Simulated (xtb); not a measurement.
xtb input (GFN-FF):

```bash
xtb mol.xyz --gfnff --opt tight --chrg 0 --uhf 0
```
mol.xyz:
```
2

K     -0.00000000    -0.00000000    -2.27610594
I      0.00000000     0.00000000     0.81596251
```

Output:

```
           -------------------------------------------------
          |                Calculation Setup                |
           -------------------------------------------------

          ==================== Thresholds ====================
          CN  :   150.00000
          rep :   500.00000
          disp:  2500.00000
          HB1 :   250.00000
          HB2 :   450.00000

          Pauling EN used:
          Z :19  EN :  0.82
          Z :53  EN :  2.66
          electric field strengths (au): 0.000

           -------------------------------------------------
          |           Force Field Initialization            |
           -------------------------------------------------

          distances ...
          ----------------------------------------
          generating topology and atomic info file ...
          pair mat ...
          computing topology distances matrix with Floyd-Warshall algo ...
          making topology EEQ charges ...
          #fragments for EEQ constrain: 1
          ----------------------------------------
          generating topology and atomic info file ...
          pair mat ...
          computing topology distances matrix with Floyd-Warshall algo ...
          making topology EEQ charges ...
          #fragments for EEQ constrain: 1
          rings ...
          # BATM   0
          # H in HB   0

  atom   neighbors  erfCN metchar sp-hybrid imet pi  qest     coordinates
    1  K       1    0.98   0.02         0    1    0   0.296   -0.000000   -0.000000   -4.301217
    2  I       1    0.98   0.00         0    0    0  -0.296    0.000000    0.000000    1.541946

          #atoms :   2
          #bonds :   1
          #angl  :   0
          #tors  :   0
          #nmol  :   1
          #optfrag :   1
           -------------------------------------------------
          |                   G F N - F F                   |
          |          A general generic force-field          |
          |                  Version 1.0.3                  |
           -------------------------------------------------
          Number of HB bonds (bound hydrogen)     0
          Number of HB bonds (unbound hydrogen)   0
          Number of XB bonds                      0

 E+G (total)                   0 d,  0 h,  0 min,  0.000 sec
 distance/D3 list               ...        0 min,  0.000 sec (  2.075%)
 non bonded repulsion           ...        0 min,  0.000 sec ( 10.084%)
 dCN                            ...        0 min,  0.000 sec (  2.528%)
 EEQ energy and q               ...        0 min,  0.000 sec ( 13.737%)
 D3                             ...        0 min,  0.000 sec ( 15.512%)
 EEQ gradient                   ...        0 min,  0.000 sec (  9.841%)
 bonds                          ...        0 min,  0.000 sec (  6.244%)
 bend and torsion               ...        0 min,  0.000 sec (  1.620%)
 bonded ATM                     ...        0 min,  0.000 sec (  1.479%)
 HB/XB (incl list setup)        ...        0 min,  0.000 sec ( 11.021%)

         :::::::::::::::::::::::::::::::::::::::::::::::::::::
         ::                     SUMMARY                     ::
         :::::::::::::::::::::::::::::::::::::::::::::::::::::
         :: total energy              -0.117390640540 Eh    ::
         :: gradient norm              0.002020358436 Eh/a0 ::
         ::.................................................::
         :: bond energy               -0.038532931709 Eh    ::
         :: angle energy               0.000000000000 Eh    ::
         :: torsion energy             0.000000000000 Eh    ::
         :: repulsion energy           0.003219654795 Eh    ::
         :: electrostat energy        -0.081621078946 Eh    ::
         :: dispersion energy         -0.000456284679 Eh    ::
         :: HB energy                  0.000000000000 Eh    ::
         :: XB energy                  0.000000000000 Eh    ::
         :: bonded atm energy          0.000000000000 Eh    ::
         :: external energy            0.000000000000 Eh    ::
         :: add. restraining           0.000000000000 Eh    ::
         :: total charge              -0.000000000000 e     ::
         :::::::::::::::::::::::::::::::::::::::::::::::::::::

      -----------------------------------------------------------
     |                   =====================                   |
     |                        A N C O P T                        |
     |                   =====================                   |
     |               Approximate Normal Coordinate               |
     |                Rational Function Optimizer                |
      -----------------------------------------------------------
      -----------------------------------------------------------
     |                   =====================                   |
     |                        A N C O P T                        |
     |                   =====================                   |
     |               Approximate Normal Coordinate               |
     |                Rational Function Optimizer                |
      -----------------------------------------------------------

          ...................................................
          :                      SETUP                      :
          :.................................................:
          :   optimization level             tight          :
          :   max. optcycles                   200          :
          :   ANC micro-cycles                  20          :
          :   degrees of freedom                 1          :
          :.................................................:
          :   RF solver                   davidson          :
          :   write xtbopt.log                true          :
          :   linear (good luck)              true          :
          :   energy convergence         0.1000000E-05 Eh   :
          :   grad. convergence          0.8000000E-03 Eh/α :
          :   maxmium RF displ.          1.0000000          :
          :   Hlow (freq-cutoff)         0.1000000E-01      :
          :   Hmax (freq-cutoff)         5.0000000          :
          :   S6 in model hess.         20.0000000          :
          ...................................................

generating ANC from exact Hessian ...
Using GFN-FF Lindh-Hessian
 Shifting diagonal of input Hessian by    8.5157630447082900E-003
 Lowest  eigenvalues of input Hessian
    0.000000    0.000000    0.000000    0.000000    0.000000    0.010000
 Highest eigenvalues
    0.000000    0.000000    0.000000    0.000000    0.000000    0.010000

........................................................................
.............................. CYCLE    1 ..............................
........................................................................
     iter. time                 ...        0 min,  0.000 sec
 * total energy  :    -0.1173906 Eh     change        0.0000000E+00 Eh
   gradient norm :     0.0020204 Eh/α   predicted     0.0000000E+00 (   0.00%)
   displ. norm   :     0.1944006 α      lambda       -0.3927590E-03
   maximum displ.:     0.1944006 α      in ANC's #1, #1, #1, ...

........................................................................
.............................. CYCLE    2 ..............................
........................................................................
     iter. time                 ...        0 min,  0.000 sec
 * total energy  :    -0.1157061 Eh     change        0.1684589E-02 Eh
   gradient norm :     0.0196441 Eh/α   predicted    -0.2038009E-03 (-112.10%)
   displ. norm   :     0.1711104 α      lambda       -0.3361311E-02
   maximum displ.:     0.1711104 α      in ANC's #1, #1, #1, ...

........................................................................
.............................. CYCLE    3 ..............................
........................................................................
     iter. time                 ...        0 min,  0.000 sec
 * total energy  :    -0.1174089 Eh     change       -0.1702874E-02 Eh
   gradient norm :     0.0004582 Eh/α   predicted    -0.1729864E-02 (   1.58%)
   displ. norm   :     0.0061296 α      lambda       -0.1871480E-05
   maximum displ.:     0.0061296 α      in ANC's #1, #1, #1, ...

........................................................................
.............................. CYCLE    4 ..............................
........................................................................
     iter. time                 ...        0 min,  0.000 sec
 * total energy  :    -0.1174097 Eh     change       -0.7934395E-06 Eh
   gradient norm :     0.0001988 Eh/α   predicted    -0.9362135E-06 (  17.99%)
   displ. norm   :     0.0018546 α      lambda       -0.2422940E-06
   maximum displ.:     0.0018546 α      in ANC's #1, #1, #1, ...

   *** GEOMETRY OPTIMIZATION CONVERGED AFTER 4 ITERATIONS ***

------------------------------------------------------------------------
 total energy gain   :        -0.0000191 Eh       -0.0120 kcal/mol
 total RMSD          :         0.0121343 a0        0.0064 Å
 total power (kW/mol):        -0.0125231 (step)  -80.6043 (real)
------------------------------------------------------------------------

 ANCopt (total)                0 d,  0 h,  0 min,  0.001 sec
 optimizer setup                ...        0 min,  0.000 sec ( 12.111%)
 model hessian                  ...        0 min,  0.000 sec (  2.701%)
 ANC generation                 ...        0 min,  0.000 sec ( 11.538%)
 coordinate transformation      ...        0 min,  0.000 sec (  3.304%)
 single point calculation       ...        0 min,  0.000 sec ( 16.422%)
 optimization log               ...        0 min,  0.000 sec ( 13.976%)
 hessian update                 ...        0 min,  0.000 sec (  2.661%)
 rational function              ...        0 min,  0.000 sec ( 13.785%)

================
 final structure:
================
2
 xtb: 6.7.1
K            0.00000000000000       -0.00000000000000       -2.26968473245327
I            0.00000000000000        0.00000000000000        0.80954130245327
Note: The following floating-point exceptions are signalling: IEEE_UNDERFLOW_FLAG IEEE_DENORMAL
normal termination of xtb

 Bond Distances (Angstroems)
 ---------------------------
K1-I2=3.0792         I2-K1=3.0792
 I  K  Rav=3.0792 sigma=0.0000  Rmin=3.0792  Rmax=3.0792     1

 selected bond angles (degree)
 --------------------

 selected dihedral angles (degree)
 ---------------------------------

           -------------------------------------------------
          |                Final Singlepoint                |
           -------------------------------------------------
         :::::::::::::::::::::::::::::::::::::::::::::::::::::
         ::                     SUMMARY                     ::
         :::::::::::::::::::::::::::::::::::::::::::::::::::::
         :: total energy              -0.117409719717 Eh    ::
         :: gradient norm              0.000198780159 Eh/a0 ::
         ::.................................................::
         :: bond energy               -0.038622762754 Eh    ::
         :: angle energy               0.000000000000 Eh    ::
         :: torsion energy             0.000000000000 Eh    ::
         :: repulsion energy           0.003366205819 Eh    ::
         :: electrostat energy        -0.081696822125 Eh    ::
         :: dispersion energy         -0.000456340656 Eh    ::
         :: HB energy                  0.000000000000 Eh    ::
         :: XB energy                  0.000000000000 Eh    ::
         :: bonded atm energy          0.000000000000 Eh    ::
         :: external energy            0.000000000000 Eh    ::
         :: add. restraining           0.000000000000 Eh    ::
         :: total charge              -0.000000000000 e     ::
         :::::::::::::::::::::::::::::::::::::::::::::::::::::

           -------------------------------------------------
          |                Property Printout                |
           -------------------------------------------------

molecular dipole:
                 x           y           z       tot (Debye)
 q only:        0.000      -0.000      -1.953       4.964
           -------------------------------------------------
          |                Geometry Summary                 |
           -------------------------------------------------

      molecular mass/u    :      166.0027728
   center of mass at/Å    :        0.0000000       0.0000000       0.0842974
  moments of inertia/u·Å² :       -0.6727023E-50   0.2834019E+03   0.2834019E+03
rotational constants/cm⁻¹ :       -0.2505957E+52   0.5948314E-01   0.5948314E-01

 * 1 selected distances

     #   Z          #   Z                                           value/Å
     0   0          0   0                                         0.0000000 (max)

 * 0 distinct bonds (by element types)

   Z      Z             #   av. dist./Å        max./Å        min./Å

optimized geometry written to: xtbopt.xyz

           -------------------------------------------------
          | TOTAL ENERGY               -0.117409719717 Eh   |
          | GRADIENT NORM               0.000198780159 Eh/α |
           -------------------------------------------------
########################################################################
[WARNING] Runtime exception occurred
-1- gfnff_setup: Could not read topology file.
########################################################################

------------------------------------------------------------------------
------------------------------------------------------------------------
 total:
 SCF:
 ANC optimizer:
```
